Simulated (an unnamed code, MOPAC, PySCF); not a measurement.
adamantane-like cage (HSi)3(n-butylSi)O6, neutral singlet in the gas phase. 

Cartesian coordinates (Å):
```xyz
26

Si    -0.0003    -0.6759    -0.5482
Si    -0.0796    -2.5327    -2.7353
Si    -2.1142    -0.5414    -2.4884
Si    -2.0166    -2.7197    -0.6428
O      0.8288    -1.6006    -1.6836
O     -1.0724     0.2578    -1.4529
O     -0.9811    -1.7756     0.2696
O     -2.9436    -1.6422    -1.5329
O     -1.0433    -3.5013    -1.7630
O     -1.1343    -1.4671    -3.4865
H      0.7349    -3.2983    -3.6816
H     -3.0011     0.3582    -3.2295
H     -2.8223    -3.6423     0.1603
C      1.0667     0.3198     0.5692
C      0.2598     1.1005     1.6219
C      1.1220     1.9144     2.5942
C      1.9141     3.0454     1.9388
H      1.7830    -0.3661     1.0552
H      1.6646     0.9969    -0.0638
H     -0.4481     1.7754     1.1089
H     -0.3594     0.3908     2.1956
H      0.4637     2.3366     3.3730
H      1.8143     1.2318     3.1196
H      2.4736     3.6273     2.6879
H      2.6463     2.6660     1.2081
H      1.2448     3.7418     1.4062
```
Charge 0, multiplicity 1.

All levels are single points at this geometry (B3LYP-D3(BJ)/def2-SVP); Pople sets use spherical d functions. Orbital energies aren't observables, and empty levels follow the basis.

PM6 in MOPAC gives HOMO (eV) = -10.40.

### Question
Estimate the HOMO (eV) from each of these levels: B3LYP-D3(BJ)/def2-SVP in the unnamed code; CAM-B3LYP-D3(BJ)/def2-SVP in the unnamed code; PBE-D3(BJ)/def2-SVP in the unnamed code; HF/STO-3G in PySCF; AM1 in MOPAC; PM3 in MOPAC; PM7 in MOPAC.

### Answer

```json
[
 {"level": "B3LYP-D3(BJ)/def2-SVP in the unnamed code", "HOMO (eV)": "-8.62"},
 {"level": "CAM-B3LYP-D3(BJ)/def2-SVP in the unnamed code", "HOMO (eV)": "-10.23"},
 {"level": "PBE-D3(BJ)/def2-SVP in the unnamed code", "HOMO (eV)": "-7.35"},
 {"level": "HF/STO-3G in PySCF", "HOMO (eV)": "-8.34"},
 {"level": "AM1 in MOPAC", "HOMO (eV)": "-10.90"},
 {"level": "PM3 in MOPAC", "HOMO (eV)": "-8.76"},
 {"level": "PM7 in MOPAC", "HOMO (eV)": "-10.92"}
]
```
